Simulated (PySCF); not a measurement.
Job file and geometry (Å, from PBE0-D3(BJ)/def2-SVP) of an NMR shielding run on (Cl2In-mu-OMe)2, GIAO B3LYP/pcSseg-1 In:def2-TZVP NMR shielding, core potentials past Kr, else non-relativistic, gas phase in PySCF; density fitting, a coarse starting grid and PySCF grid level 2 are the driver's defaults:

```
$ OMP_NUM_THREADS=1 python probes_run.py task.json out

{"job": {"kind": "nmr", "xc": "B3LYP", "basis": {"default": "pcSseg-1", "In": "def2-TZVP"}, "pop": false}, "charge": 0, "multiplicity": 1}
In    -1.591403    -0.564086    -0.018987
Cl    -2.553975     0.486843     1.824549
Cl    -2.850777    -1.961207    -1.379981
O      0.361602    -1.274441     0.433047
C      0.765142    -1.965156     1.601049
In     1.561596     0.152696    -0.584271
Cl     2.419260     1.687834     0.944965
Cl     2.684581    -0.829929    -2.361016
O     -0.388158     0.820177    -1.099308
C     -0.705454     2.196726    -1.223107
H      0.069428    -2.792019     1.811430
H      1.765372    -2.401898     1.449461
H      0.799211    -1.295280     2.476250
H      0.057284     2.701642    -1.836399
H     -1.675463     2.310618    -1.731125
H     -0.752585     2.693550    -0.240146
```

Task: What does the program print?

Result: 
```
coarse grid: 76992 points
cycle   1  E = -2448.8104953645  dE = -6.210e+01  |g| = 3.661e+00  |ddm| = 6.437e+01
cycle   2  E = -2411.8138468666  dE =  3.700e+01  |g| = 1.224e+01  |ddm| = 3.460e+01
cycle   3  E = -2451.5233213819  dE = -3.971e+01  |g| = 1.034e+00  |ddm| = 3.275e+01
cycle   4  E = -2451.4104725055  dE =  1.128e-01  |g| = 1.332e+00  |ddm| = 2.268e+00
cycle   5  E = -2451.7376077692  dE = -3.271e-01  |g| = 1.626e-01  |ddm| = 1.233e+00
cycle   6  E = -2451.7415985611  dE = -3.991e-03  |g| = 6.869e-02  |ddm| = 2.143e-01
cycle   7  E = -2451.7426519495  dE = -1.053e-03  |g| = 9.017e-03  |ddm| = 9.313e-02
cycle   8  E = -2451.7426641222  dE = -1.217e-05  |g| = 6.243e-03  |ddm| = 1.892e-02
cycle   9  E = -2451.7426715988  dE = -7.477e-06  |g| = 1.813e-03  |ddm| = 7.392e-03
final grid: 152136 points
cycle  10  E = -2451.7425737211  dE =  1.569e-06  |g| = 3.715e-03  |ddm| = 5.409e-03
cycle  11  E = -2451.7425652489  dE =  8.472e-06  |g| = 7.772e-03  |ddm| = 8.781e-03
cycle  12  E = -2451.7425762840  dE = -1.104e-05  |g| = 2.999e-04  |ddm| = 5.729e-03
cycle  13  E = -2451.7425763053  dE = -2.129e-08  |g| = 5.189e-05  |ddm| = 4.561e-04
cycle  14  E = -2451.7425763058  dE = -4.870e-10  |g| = 1.127e-05  |ddm| = 7.918e-05
converged SCF energy = -2451.7425763058

GIAO shielding tensors (ppm)
atom      isotropic    diamagn.    paramagn.     s11        s22        s33       span
  0 In         nan         nan         nan        nan        nan        nan        nan
  1 Cl     973.870    1149.842    -175.972    904.541    923.745   1093.325    188.784
  2 Cl     959.913    1149.265    -189.352    874.357    902.382   1103.000    228.643
  3 O      282.347     411.889    -129.543    195.991    297.015    354.034    158.043
  4 C      121.307     240.131    -118.824     90.807     92.857    180.257     89.450
  5 In         nan         nan         nan        nan        nan        nan        nan
  6 Cl     973.851    1149.913    -176.062    909.129    916.958   1095.466    186.336
  7 Cl     963.374    1149.259    -185.885    871.735    912.637   1105.751    234.017
  8 O      282.906     410.221    -127.315    192.210    303.820    352.690    160.480
  9 C      121.138     240.727    -119.589     91.357     93.831    178.228     86.871
 10 H       27.641      27.475       0.166     21.995     24.719     36.208     14.213
 11 H       27.639      27.462       0.177     21.976     24.703     36.240     14.263
 12 H       27.178      29.130      -1.952     23.069     23.447     35.018     11.948
 13 H       27.711      27.636       0.074     22.071     24.849     36.212     14.140
 14 H       27.640      27.370       0.270     22.185     24.518     36.216     14.031
 15 H       27.142      29.491      -2.349     22.873     24.038     34.516     11.643
```

Task: Turn these shieldings into chemical shifts. Shifts are taken against calculated references (same method and geometry level): HCl for ³⁵Cl (σ = 930.46 ppm); ¹⁷O (σ = 334.04 ppm) vs H2O; ¹³C (σ = 179.24 ppm), ¹H (σ = 31.38 ppm) vs TMS.

Result: Averaging equivalent atoms: Cl 1/2/6/7: -37; O 3/8: 51.4; C 4/9: 58.0; H 10/11/12/13/14/15: 3.89 ppm. No reference was computed at this level for In. Experimental scales use liquid or dissolved standards, which lie at an offset from isolated H2O (liquid H2O: subtract about 36 ppm).

In is described by an effective core potential, so it has no shielding of its own here; spin–orbit effects on the atoms bonded to it, which can be large, are absent, and the values of these neighbours are rough.

Size and cost of the density-fitted run: 294 basis functions, 94 s wall time on 1 thread of an Arm Neoverse V1, shared host; peak memory 1.6 GiB.
